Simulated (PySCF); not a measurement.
Compounds:

A. SMILES CN1C=CN(C)P1(=N)P
B. `C[C@@H]1[C@H](N)C[C@H]1F`
C. `Cc1occ([Si](C)(C)C)p1`

Spectrum 1. ¹³C{¹H} NMR (computed): δ 207.8 (C), 155.3 (CH), 143.5 (C), 21.6 (CH3), 0.7 (CH3).

Spectrum 2. ¹³C{¹H} NMR (computed): δ 95.6 (CH), 45.3 (CH), 45.2 (CH), 44.6 (CH2), 14.2 (CH3).

Spectrum 3. ¹³C{¹H} NMR (computed): δ 118.5 (CH), 30.4 (CH3).

One computed conformer, gas phase, fast rotation and ring inversion assumed for equivalent nuclei, relativity neglected. Shieldings: GIAO PBE0/pcSseg-1; geometry: GFN2-xTB; PySCF 2.14.0 with density-fitted response routines.

δ = σ(ref) − σ, references computed at the same level: ¹³C vs TMS. Splittings of carbon signals by F and P are missing where no couplings were computed. Shifts are as computed. Against solution values, carbons near 30 ppm lie about +3 ppm off and those near 130 ppm about +5 ppm. Of 1211 compounds with measured shifts, 218 miss one by over three times the rms of a fit or turn the order of signals round; such compounds aren't used in these exercises.

**Question.** Match each spectrum to its structure.

**Answer.** 1–C, 2–B, 3–A.

- Spectrum 1 (C): 5 ¹³C signals; δC 21.6 is a methyl carbon on an aromatic ring; δC 0.7 is a methyl carbon bonded to Si.
- Spectrum 2 (B): 5 ¹³C signals; δC 95.6 is an sp3 CH bonded to F; δC 45.3 is an sp3 CH bonded to N.
- Spectrum 3 (A): 2 ¹³C signals; δC 118.5 is an alkene carbon bearing nitrogen; δC 30.4 is a methyl carbon bonded to N.

Timing: 3 timed runs behind this (PBE0/pcSseg-1 NMR shielding; inputs of 17 to 23 atoms) took 36 to 74 s of wall time each, on one thread of Arm Neoverse V1 (where recorded). Some hosts were shared with other jobs, which can slow a run.
